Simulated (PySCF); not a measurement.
C3H10AsBO2.
Bonds: C1–O2, O2–B3, B3–C4, C4–As5, B3–O6, O6–C7. Hydrogens: H8, H9, H10 on C1; H11, H12 on C4; H13, H14 on As5; H15, H16, H17 on C7.

Computed by this run: PySCF 2.14.0, PBE0-D3(BJ)/def2-SVP geometry optimisation, gas phase; density fitting, grid level 1; the optimiser is geomeTRIC in internal coordinates, started from a GFN2-xTB structure with every atom displaced at random (about 0.01 Å).

Step 0: E = -68858.1623 eV
```
atom  x, y, z in Å  |  force x, y, z in eV/Å
C1     -1.0838    2.1729    0.8111   -0.497   0.885  -0.032
O2     -0.0358    1.3768    0.3909    0.035  -0.222  -0.034
B3     -0.1466    0.0384    0.2024    1.784  -0.076  -0.286
C4      1.2626   -0.6228   -0.2863   -1.660   0.361   0.529
As5     2.5569    0.8300   -0.4323   -0.011   0.412  -0.117
O6     -1.3149   -0.5692    0.4570   -0.358  -0.433  -0.048
C7     -1.5266   -1.9508    0.2881   -0.746   0.791   0.010
H8     -0.7552    2.8078    1.6476    0.019  -0.026   0.088
H9     -1.9621    1.5958    1.1192   -0.117  -0.142   0.077
H10    -1.3877    2.8562   -0.0053    0.006  -0.094   0.077
H11     1.1025   -1.0920   -1.2564    0.105  -0.196  -0.479
H12     1.5949   -1.4060    0.3978    0.131  -0.234   0.175
H13     3.7352   -0.0848   -0.4935    0.716  -0.432  -0.179
H14     2.7652    0.9551    1.0644   -0.057   0.168   0.169
H15    -1.9261   -2.1487   -0.7174   -0.017  -0.083  -0.060
H16    -2.2842   -2.2451    1.0279    0.041  -0.221  -0.023
H17    -0.6215   -2.5205    0.4302    0.627  -0.457   0.134
```

Step 1: E = -68858.3140 eV
```
atom  x, y, z in Å  |  force x, y, z in eV/Å
C1     -1.1594    2.2259    0.8316    0.095  -0.141  -0.044
O2     -0.0724    1.4330    0.4184   -0.056   0.160   0.053
B3     -0.1180    0.0919    0.2278   -0.367  -0.166  -0.013
C4      1.1955   -0.6137   -0.2837    0.256   0.050  -0.028
As5     2.6434    0.7338   -0.4826    0.266  -0.284   0.043
O6     -1.2962   -0.5588    0.4820    0.244   0.152  -0.031
C7     -1.4754   -1.9314    0.2854    0.178  -0.096   0.016
H8     -0.8473    2.8402    1.6885    0.005   0.020   0.031
H9     -2.0268    1.6148    1.1185   -0.025  -0.030   0.010
H10    -1.4514    2.9007    0.0129   -0.011   0.023  -0.022
H11     1.0355   -1.0790   -1.2742   -0.028   0.043   0.090
H12     1.5128   -1.4231    0.3940   -0.034   0.009  -0.026
H13     3.8297   -0.2716   -0.4951   -0.326   0.189   0.002
H14     2.8116    0.9738    1.0170    0.001   0.013  -0.061
H15    -1.8078   -2.1434   -0.7444   -0.010  -0.008  -0.022
H16    -2.2511   -2.2908    0.9755   -0.045  -0.009   0.028
H17    -0.5495   -2.5093    0.4737   -0.143   0.075  -0.027
```

Question: Estimate the geometry and energy of step 2. (The exact step hangs on the optimiser's Hessian estimate; all steps are aligned on step 1, rigid shifts and turns removed.)

Answer: E = -68858.3251 eV, largest force 0.235 eV/Å
```
atom  x, y, z in Å  |  force x, y, z in eV/Å
C1     -1.1937    2.2113    0.8394    0.010  -0.050  -0.006
O2     -0.0833    1.4609    0.4184    0.147   0.065  -0.032
B3     -0.1056    0.1199    0.2187   -0.192  -0.129   0.040
C4      1.2103   -0.6029   -0.2763    0.053   0.196   0.038
As5     2.6894    0.6969   -0.5036    0.018  -0.081  -0.017
O6     -1.2792   -0.5309    0.4698    0.064  -0.083  -0.034
C7     -1.4616   -1.9052    0.2818   -0.009  -0.010   0.007
H8     -0.9033    2.8254    1.7055   -0.003   0.008   0.002
H9     -2.0399    1.5658    1.1183    0.001   0.019   0.000
H10    -1.5091    2.8867    0.0285   -0.007   0.009   0.004
H11     1.0389   -1.0787   -1.2567   -0.025   0.001  -0.004
H12     1.5074   -1.4103    0.4113   -0.026   0.003   0.008
H13     3.8076   -0.3516   -0.4951   -0.006   0.022  -0.010
H14     2.8744    0.9701    0.9845   -0.005   0.012   0.011
H15    -1.7870   -2.1242   -0.7496   -0.001   0.002   0.000
H16    -2.2472   -2.2546    0.9684   -0.006   0.003  -0.007
H17    -0.5452   -2.4854    0.4822   -0.012   0.013   0.003
```

The energy changes by -0.0111 eV. The first-order estimate −F·Δx gives -0.0262 eV and the mean of the old and new forces, exact on a quadratic surface, -0.0122 eV. The step makes an angle of 81° with the force vector and moves no atom by more than 0.083 Å.

What follows is the cost of the whole optimisation. Hardware: one thread, Arm Neoverse V1 (aarch64), shared host. Cost: 80 s of wall time, 0.68 GiB resident at most.
